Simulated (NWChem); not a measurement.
```csv
,SMILES,formula,geometry optimised at
A,[SiH3]P,SiPH5,PBE0/def2-SVP
B,B(Cl)(Cl)C#C,C2HBCl2,PBE0/def2-SVP
C,[F][Hf]([F])([NH2])[NH2],HfN2H4F2,PBE0/def2-SVP
D,[I][Al]([I])[I],AlI3,PBE0/def2-SVP
```

Problem. Rank by dipole moment, lowest first, as NWChem gives it at PBE/def2-SVP; def2 core potentials past Kr. Flexible species stand in one conformer each, which need not be the lowest.

Solution. D (0.00 D), A (0.81 D), B (1.42 D), C (2.69 D)
